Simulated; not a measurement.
`BB(C)Cl` + H₂O → `BB(C)O` + HCl at 500 K and 1 bar (formal hydrolysis of a B–Cl bond).

Calculated with an electronic-structure code (gas phase, PBE0-D4/def2-TZVP geometries, no zero-point term in ΔE). CCSD(T)/CBS is the MP2 limit (def2-TZVPP, def2-QZVPP) plus CCSD(T) − MP2 in def2-TZVPP, frozen cores. This one scheme is used for every species. Each species was taken in one conformer, which may not be the lowest.

```csv
species,CCSD(T)/CBS energy (Eh),H − E (kJ/mol),S (J/(mol·K))
`BB(C)Cl`,-550.43734,201.2,379.4
H₂O,-76.37941,73.2,206.3
`BB(C)O`,-166.44417,238.8,372.6
HCl,-460.38127,32.5,201.9
```

H − E and S are ideal-gas, rigid-rotor, harmonic terms from PBE0-D4/def2-TZVP, for one conformer and one mirror image of each species. 1 Eh = 2625.50 kJ/mol, R = 8.31446 J/(mol·K).

Question: By hand: ΔE, ΔH, ΔS and ΔG.

Answer: ΔE = (-166.44417) + (-460.38127) − (-550.43734) − (-76.37941) = -0.00869 Eh = -22.8 kJ/mol. Δ(H − E) = 238.8 + 32.5 − 201.2 − 73.2 = -3.1, so ΔH = -25.9 kJ/mol. ΔS = 372.6 + 201.9 − 379.4 − 206.3 = -11.2 J/(mol·K). ΔG = -25.9 − 500 × (-11.2)/1000 = -20.3 kJ/mol.

Question: By hand: the equilibrium constant, and the temperature at which ΔG would vanish if ΔH and ΔS stayed fixed.

Answer: log₁₀ K = −ΔG/(RT ln 10) = 2.1. ΔG = 0 at ΔH/ΔS = 2312 K, though so small a ΔS makes that figure unsure.

The number of gas molecules stays the same, so ΔS is small and ΔH decides. A doubt of 5 kJ/mol in ΔE shifts log₁₀ K by 0.5 here. Other conformers and mirror images would add mixing entropy, several J/(mol·K) or more a flexible species. Modes under 60 cm⁻¹, often nearly free rotors, make the harmonic entropy too high. These are equilibria of isolated gas molecules and say nothing of rates. Largest T1 diagnostic: 0.012 (customary marks: 0.02 for closed shells, 0.045 for open ones).

Wall-clock times of runs on species here (2 to 10 atoms): CCSD(T)/def2-QZVPP single point (2 runs), 0.95 to 1.4 s each; PBE0-D4/def2-TZVPP single point (4 runs), 0.2 to 3.3 s each; MP2/def2-QZVPP single point (2 runs), 21 to 22 s each; PBE0-D4/def2-TZVP relaxation (4 runs), 0.65 to 60 s each; CCSD(T)/def2-TZVPP single point (4 runs), 0.25 to 74 s each; PBE0-D4/def2-TZVP vibrational analysis (4 runs), 0.8 s to 2.2 min each. They ran on 2 threads of Arm Neoverse V1 (where recorded). Some hosts were shared, and the program was a development build.
